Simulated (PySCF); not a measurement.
Al2(mu-H)2(H)4 (Al2H6), SMILES [AlH3].[AlH3] (of the two monomers; the molecule is their bridged dimer), neutral, multiplicity 1. Atoms are numbered in the order given.

```xyz
8

Al     0.0000     0.0000     1.2991
Al     0.0000     0.0000    -1.2991
H     -1.1580     0.0000     0.0000
H      0.0000     1.4192     1.9874
H      0.0000    -1.4192     1.9874
H      1.1580     0.0000     0.0000
H      0.0000     1.4192    -1.9874
H      0.0000    -1.4192    -1.9874
```
Charge 0, spin multiplicity 1.

Geometry optimised at PBE0-D3(BJ)/def2-TZVP. The isomer is the one that the SMILES or the coordinates give; other isomers of the formula were not compared.

Computed with TDA-PBE/def2-SVPD (PySCF 2.14.0).

Vertical excitations.  State labels are in the subgroup D2h.

Computed UV-visible absorptions:
```
state  symmetry  energy (eV)  λ (nm)      f                            main pairs
-----  --------  -----------  ------  -----  ------------------------------------
S1          B1g         5.53     224  0.000                       HOMO→LUMO 100 %
S2           Au         5.92     210  0.000                     HOMO−1→LUMO 100 %
S3          B2g         6.20     200  0.000                      HOMO−2→LUMO 99 %
S4          B3g         6.81     182  0.000                      HOMO→LUMO+1 94 %
S5          B2u         7.01     177  0.058                      HOMO→LUMO+2 85 %
S6          B1u         7.13     174  0.040  HOMO→LUMO+3 64 %, HOMO−2→LUMO+2 32 %
S7          B1u         7.18     173  0.013                      HOMO−3→LUMO 81 %
S8          B2u         7.20     172  0.003                    HOMO−1→LUMO+1 83 %
S9          B3g         7.24     171  0.000  HOMO→LUMO+4 81 %, HOMO−1→LUMO+2 19 %
S10         B3g         7.48     166  0.000  HOMO−1→LUMO+2 69 %, HOMO→LUMO+4 16 %
T1          B1g         5.23     237      0                        HOMO→LUMO 99 %
T2           Au         5.62     221      0                      HOMO−1→LUMO 98 %
T3          B2g         5.83     213      0                      HOMO−2→LUMO 99 %
T4          B1u         6.32     196      0                      HOMO−3→LUMO 95 %
```
Triplets are in the Tamm–Dancoff approximation.
